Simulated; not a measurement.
`[F][Ge]([F])([F])[I]` and `C[O][Ge]([F])([F])[F]` differ in one atom or group.

PBE0-D4/def2-TZVP geometries, multiplicity 1. Each molecule was computed in one conformer, which needn't be the lowest.

Elements past krypton have def2 core potentials. Scalar relativity is left out up to krypton.

```tsv
property	`[F][Ge]([F])([F])[I]`
size of the dipole moment (PBE/def2-TZVPP) / D	2.36
HOMO–LUMO gap (B3LYP/def2-TZVPP) / eV	6.01
size of the dipole moment (B3LYP/def2-TZVPP) / D	2.55
LUMO energy (PBE0/def2-TZVPP) / eV	-2.35
LUMO energy (B3LYP/def2-TZVPP) / eV	-2.68
HOMO–LUMO gap (PBE/def2-TZVPP) / eV	4.43
```

Q: Give the same properties after the change, and the shifts. (Best estimate.)

A: the program gave:
| property | `C[O][Ge]([F])([F])[F]` | shift |
| --- | --- | --- |
| size of the dipole moment (PBE/def2-TZVPP) / D | 2.52 | 0.16 |
| HOMO–LUMO gap (B3LYP/def2-TZVPP) / eV | 7.70 | 1.69 |
| size of the dipole moment (B3LYP/def2-TZVPP) / D | 2.65 | 0.10 |
| LUMO energy (PBE0/def2-TZVPP) / eV | -1.03 | 1.32 |
| LUMO energy (B3LYP/def2-TZVPP) / eV | -1.44 | 1.24 |
| HOMO–LUMO gap (PBE/def2-TZVPP) / eV | 5.51 | 1.08 |

With PBE0 the HOMO falls by 0.44 eV and the LUMO rises by 1.32 eV, so the gap widens by about 1.76 eV. PBE moves the HOMO by 0.03 eV and ωB97M-V by -0.71 eV. Dipoles are sizes alone; their direction can turn.

B3LYP here is the variant with VWN-RPA as its local correlation; programs differ in this.

Spin–orbit coupling is left out; it splits and shifts lone-pair levels of the heavy atoms by tenths of an eV.

Positive LUMOs are unbound, so they and the gaps depend on the basis.

Wall-clock times of runs on species here (5 to 9 atoms): PBE0-D4/def2-TZVPP single point (2 runs), 2.1 to 24 s each on 2 to 4 threads; wB97M-V/def2-TZVPP single point (2 runs), 7 to 34 s each on 2 to 4 threads; PBE0-D4/def2-TZVP vibrational analysis, 64 s on 4 threads; PBE0-D4/def2-TZVP relaxation (2 runs), 15 s to 2.1 min each on 2 to 4 threads, plus one NVIDIA H100 GPU for one of the runs. The processor was Arm Neoverse V2 (where recorded). Some hosts and some GPUs were shared, and the program was a development build.
